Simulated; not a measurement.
Lr43+, configuration [Kr] 4d10 4f14. Calculated with a radial shooting solver on a logarithmic mesh with Libxc functionals: scalar-relativistic Kohn-Sham, SCAN, spin-polarised, spherical densities, finite nucleus; meta-GGA in the generalised Kohn-Sham scheme; Fermi nuclear charge, rms radius 5.95 fm (estimated from 0.836 A^(1/3) + 0.57 fm).

Radial electron density D(r) = 4 pi r^2 rho(r):

r (bohr)   D(r) (e/bohr)
0.0007009          27.10
0.0007903          31.25
0.000891           35.94
0.001005           41.20
0.001133           47.07
0.001277           53.57
0.00144            60.71
0.001624           68.49
0.001831           76.87
0.002064           85.77
0.002327           95.08
0.002624           104.7
0.002958           114.3
0.003336           123.6
0.003761           132.4
0.00424            140.3
0.004781           146.9
0.00539            151.7
0.006078           154.5
0.006853           155.2
0.007726           153.5
0.008711           149.9
0.009822           145.0
0.01107            139.7
0.01249            135.2
0.01408            133.0
0.01587            134.3
0.0179             140.2
0.02018            150.8
0.02293            166.3
0.02586            182.4
0.02916            196.9
0.03287            206.3
0.03706            208.0
0.04179            201.4
0.04712            188.7
0.05312            174.5
0.0599             165.0
0.06753            164.6
0.07614            174.1
0.08585            189.0
0.0968             200.6
0.1091             200.8
0.1231             186.4
0.1387             162.6
0.1564             140.1
0.1764             128.9
0.1989             131.4
0.2242             140.8
0.2528             145.5
0.285              136.2
0.3214             112.1
0.3624             79.93
0.4086             48.88
0.4606             25.40
0.5194             11.07
0.5856             3.989
0.6603             1.167
0.7444            0.2712
0.8394           0.04883
0.9464          0.006603

D(r) has 4 maxima, at r = 0.00664, 0.0359, 0.103, 0.251 bohr, and minima at 0.0144, 0.0639, 0.182 bohr, inside which lie 1.82, 10.71, 30.66 electrons.

Time and hardware: the run behind this took 0.23 s on one thread (processor not recorded).
